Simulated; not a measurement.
Reaction (ligand exchange at the Si–N bond): `BN([SiH3])[SiH2]C` + `N=C1C[SiH2]1` → `[SiH3]/N=C1\C[SiH2]1` + `BN[SiH2]C`

Calculated with an electronic-structure code (gas phase, PBE0-D4/def2-TZVP geometries, no zero-point term in ΔE). CBS: MP2 limit from def2 TZ/QZ plus the TZ coupled-cluster correction, frozen cores. This one scheme is used for every species. Functionals use def2-TZVPP. B3LYP here is the variant with VWN-RPA as its local correlation; programs differ in this. One conformer a species, not always the lowest.

| level | ΔE (kcal/mol) | difference from CCSD(T)/CBS |
| --- | --- | --- |
| PBE-D4 | 0.5 | -1.6 |
| r2SCAN-D4 | 0.7 | -1.4 |
| PBE0-D4 | 1.2 | -0.9 |
| B3LYP-D4 | 0.7 | -1.4 |
| ωB97X-V | 1.7 | -0.4 |
| ωB97M-V | 1.8 | -0.3 |
| B2PLYP | 0.4 | -1.7 |
| PBE | -0.2 | -2.3 |
| r2SCAN | 0.5 | -1.6 |
| PBE0 | 0.6 | -1.5 |
| B3LYP | -0.5 | -2.6 |
| HF/def2-TZVPP | 0.9 | -1.2 |
| MP2/def2-TZVPP | 1.8 | -0.3 |
| SCS-MP2/def2-TZVPP | 1.9 | -0.2 |
| CCSD/def2-TZVPP | 2.3 | 0.2 |
| CCSD(T)/def2-TZVPP | 2.2 | 0.1 |
| HF/def2-QZVPP | 1.0 | -1.1 |
| MP2/def2-QZVPP | 1.8 | -0.3 |
| SCS-MP2/def2-QZVPP | 1.8 | -0.3 |
| HF/CBS(def2) | 1.0 | -1.1 |
| MP2/CBS(def2) | 1.7 | -0.4 |
| CCSD/CBS(def2) | 2.2 | 0.1 |
| CCSD(T)/CBS | 2.1 | 0 |

Largest T1 diagnostic among the species: 0.014.

From PBE to PBE0 (25 % exact exchange), in def2-TZVPP and without D4, ΔE moves by +0.8 kcal/mol. In def2-TZVPP, CCSD(T) changes the Hartree–Fock value by +1.4 kcal/mol (the triples alone add −0.1 kcal/mol) and MP2 changes it by +1.0 kcal/mol.

CCSD(T)/CBS has its own doubt, a few kJ/mol and more with outer-core shells, so smaller differences from it don't rank the levels.

Wall times of runs on species here (9 to 15 atoms): PBE0-D4/def2-TZVPP single point (4 runs), 2.7 to 5 s each on 2 to 4 threads, plus one NVIDIA H100 GPU for one of the runs; PBE0-D4/def2-TZVP vibrational analysis (3 runs), 90 s to 3.8 min each on 2 threads, plus one NVIDIA H100 GPU for one of the runs. They ran on various AMD EPYC, Arm Neoverse and Intel Xeon processors (where recorded). Some hosts and some GPUs were shared, and the program was a development build.
